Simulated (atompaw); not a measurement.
**americium: PAW (atompaw) pseudisation with PBE, non-relativistic reference atom.**

* Element: Am (Z = 95)
* Generator: atompaw 4.2.0.5
* Type: PAW
* Functional: PBE
* Relativity: non-relativistic
* Frozen core: [Xe] 4f14 5d10
* Valence charge: 17
* Reference configuration: 5f7 6s2 6p6 6d0 7s1.5 7p0.5
* Partial waves: 6s (bound): rc 2.55 bohr; 7s (bound): rc 3.00 bohr; 6p (bound): rc 2.45 bohr; 7p (bound): rc 3.00 bohr; 6d (bound, empty): rc 3.00 bohr; 6d channel at 0.15 Ry: rc 3.00 bohr; 5f (bound): rc 1.15 bohr; 5f channel at -0.2 Ry: rc 1.15 bohr
* Local potential: vpsmatchnc scheme with l = 4 at 0 Ry, radius 2.00 bohr
* Core correction: smooth core density matched at 1.85 bohr
* Augmentation charge: sinc compensation charge, radius 2.95 bohr; PAW radius 3.00 bohr; waves and projectors: custom polynom2 7 10 vanderbiltortho

All-electron outer shells of the reference configuration (PBE, non-relativistic, ld1.x):

```json
{"shell": "5p", "level (eV)": "-210.35", "outermost node (bohr)": "0.41", "outermost maximum (bohr)": "0.70"}
{"shell": "5d", "level (eV)": "-116.42", "outermost node (bohr)": "0.41", "outermost maximum (bohr)": "0.75"}
{"shell": "6s", "level (eV)": "-36.34", "outermost node (bohr)": "0.84", "outermost maximum (bohr)": "1.47"}
{"shell": "6p", "level (eV)": "-21.92", "outermost node (bohr)": "0.88", "outermost maximum (bohr)": "1.62"}
{"shell": "5f", "level (eV)": "-9.80", "outermost node (bohr)": "0.40", "outermost maximum (bohr)": "0.91"}
{"shell": "7s", "level (eV)": "-3.51", "outermost node (bohr)": "1.95", "outermost maximum (bohr)": "4.14"}
{"shell": "6d", "level (eV)": "-3.04", "outermost node (bohr)": "1.00", "outermost maximum (bohr)": "2.27"}
{"shell": "7p", "level (eV)": "-1.58", "outermost node (bohr)": "2.26", "outermost maximum (bohr)": "5.19"}
```

What the tests gave:

```json
{
 "Ghost test": "ghost states, extra bound levels that the all-electron valence spectrum of the same l lacks: s at -188.8 eV, p at -68.3 eV (other channels not judged); a true bound ghost makes a file unfit for plane-wave use (spherical-Bessel basis up to 400 Ry, 20 bohr box)",
 "Lowest eigenvalue of the overlap operator": "0.54 (p channel)",
 "Overlap eigenvalues printed by atompaw (projector basis)": "0.381, 0.917, 0.998, 2.41, 8.6e+03, 1.62e+04, 7.42e+04, 4.13e+07",
 "Share of each valence orbital outside the PAW sphere": "6s 2 %, 7s 89 %, 6p 5 %, 7p 96 %, 6d 45 %, 5f 1 %"
}
```

Generation and tests took about 1.4 s on one core of a shared server CPU.
